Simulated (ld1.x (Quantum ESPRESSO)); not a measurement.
Pseudopotential generation for americium (Am): TM, revPBE, scalar-relativistic.

americium, norm-conserving Troullier–Martins (Kleinman–Bylander form), made with ld1.x (Quantum ESPRESSO) 7.5 (revPBE, scalar-relativistic). Core [Xe] 4f14 5d10, reference 5f7 6s2 6p6 6d1 7s1 7p0. Waves: 6s (bound): rc 1.80 bohr; 6p (bound): rc 1.95 bohr; 6d (bound): rc 4.20 bohr; 5f (bound): rc 1.40 bohr. Local part: all-electron potential smoothed inside 3.35 bohr (lloc = -1). Core correction: none.

Occupied shells without a wave of their own: 7s. They enter only through the test configuration that unscreens the potential.

All-electron outer shells of the reference configuration (revPBE, scalar-relativistic, ld1.x):

```
shell  level (eV)  outermost node (bohr)  outermost maximum (bohr)
   5p     -232.39                   0.39                      0.67
   5d     -110.77                   0.41                      0.75
   6s      -50.36                   0.73                      1.26
   6p      -22.46                   0.83                      1.52
   7s       -3.68                   1.66                      3.48
   5f       -2.12                   0.41                      0.96
   6d       -0.97                   1.01                      2.48
   7p       -0.94                   2.16                      5.38
```

**Question.** Estimate the cutoffs (Ry, on a coarse ladder) from which the occupation-weighted sum of valence levels, in a spherical-Bessel basis at the reference potential, stays within 10 and 1 mRy of its value at 400 Ry.

**Answer.** 140 Ry and 160 Ry.

**Question.** Does the potential have ghost states?

**Answer.** No extra level below or beside the all-electron valence levels (s, p, d, f tested).

**Question.** Which valence shell sets the plane-wave cutoff?

**Answer.** 5f: its level needs 140 Ry to come within 1 mRy, against 60 Ry for 6s.

**Question.** Tests: 5f7 6s2 6p6 6d0 7s2 7p0; 5f7 6s2 6p6 6d0 7s1 7p0; 5f7 6s2 6p6 6d0 7s0 7p0; 5f7 6s2 6p6 6d0 7s1 7p1; 5f7 6s2 6p6 6d0 7s0 7p1; 5f7 6s2 6p6 6d1 7s0 7p0; 5f7 6s2 6p6 6d0 7s1.5 7p0. Which has the largest error in its energy relative to the reference configuration, and how large is it?

**Answer.** 5f7 6s2 6p6 6d0 7s0 7p0, with +345 meV (all-electron minus pseudo) on +15.33 eV.

Timing: the calculation behind this took 2.4 s of wall time on one thread (processor not recorded).
